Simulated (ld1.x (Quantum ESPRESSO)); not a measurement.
## Es TM: all-electron and pseudo phase curves

* Element: Es
* Generator: ld1.x (Quantum ESPRESSO) 7.5
* Type: norm-conserving Troullier–Martins (Kleinman–Bylander form)
* Functional: PBE
* Relativity: fully relativistic
* Frozen core: [Rn]
* Valence charge: 13
* Reference configuration: 5f11 6d0 7s2 7p0
* Partial waves: 7s (bound): rc 2.60 bohr; 7p (bound, empty): rc 3.15 bohr; 5f (bound): rc 0.85 bohr; 6d (bound, empty): rc 2.60 bohr
* Local potential: the d channel
* Core correction: none

Open shells are filled in proportion to 2j + 1 (rel_dist='average').

The phase is arctan(r·u′/u) with u = r·R(r), unwrapped; energies in Ry, scanned from -2 to 5 Ry. A pole is an energy at which the radial function vanishes at the test radius. The pseudo phase is shifted by a multiple of π to meet the all-electron one at the reference energy, and phase errors are pseudo minus all-electron; the curves can meet again beyond the range given. Levels narrower than the energy grid can be missing from the lists of poles. Where the grid stepped over a known ghost or core level, its pole and its step of π were put in at the level’s energy.

For each channel, where are the poles, and over which energies does the pseudopotential scatter like the atom?

```csv
channel,radius (bohr),reference energy (Ry),"poles, all-electron","poles, pseudo",unbroken range about the reference energy with phases within 0.05 rad,phase error 1 Ry above the reference energy (rad)
s,3.40,-0.30,1.08,"-0.61, 1.14",-0.5 to 2.9,+0.011
p1/2,3.40,-0.10,1.93,"0.65, 2.54",below 0.2,-2.235
p3/2,3.40,-0.05,"-1.50, 2.73",4.22,-0.8 to 0.0,+0.866
d3/2,3.40,-0.07,"0.49, 4.60","0.57, 4.50",not even at the reference energy,+0.025
d5/2,3.40,-0.04,"0.62, 4.81","0.57, 4.50",not even at the reference energy,-0.020
f5/2,3.40,-0.40,"-0.37, 2.93","-0.37, 3.13",not even at the reference energy,+0.009
f7/2,3.40,-0.27,"-0.24, 2.98","-0.24, 3.18",below 1.1,+0.012
```

Note: ghost state, extra bound levels that the all-electron valence spectrum of the same l lacks: s at -8.3 eV. A true bound ghost makes a file unfit for plane-wave use.

Phases in the p1/2 channel:

```json
{"E (Ry)": "-2.00", "all-electron": "1.359", "pseudo": "1.341"}
{"E (Ry)": "-1.52", "all-electron": "1.315", "pseudo": "1.302"}
{"E (Ry)": "-1.04", "all-electron": "1.249", "pseudo": "1.238"}
{"E (Ry)": "-0.56", "all-electron": "1.116", "pseudo": "1.108"}
{"E (Ry)": "-0.08", "all-electron": "0.703", "pseudo": "0.703"}
{"E (Ry)": "0.40", "all-electron": "-0.690", "pseudo": "-0.905"}
{"E (Ry)": "0.88", "all-electron": "-1.300", "pseudo": "-3.324"}
{"E (Ry)": "1.36", "all-electron": "-1.473", "pseudo": "-4.462"}
{"E (Ry)": "1.84", "all-electron": "-1.558", "pseudo": "-4.612"}
{"E (Ry)": "2.32", "all-electron": "-1.618", "pseudo": "-4.686"}
{"E (Ry)": "2.80", "all-electron": "-1.674", "pseudo": "-4.740"}
{"E (Ry)": "3.28", "all-electron": "-1.743", "pseudo": "-4.791"}
{"E (Ry)": "3.76", "all-electron": "-1.863", "pseudo": "-4.855"}
{"E (Ry)": "4.24", "all-electron": "-2.210", "pseudo": "-4.973"}
{"E (Ry)": "4.72", "all-electron": "-3.666", "pseudo": "-5.399"}
```

Run time: the calculation behind this took 2.8 s of wall time on one thread (processor not recorded).
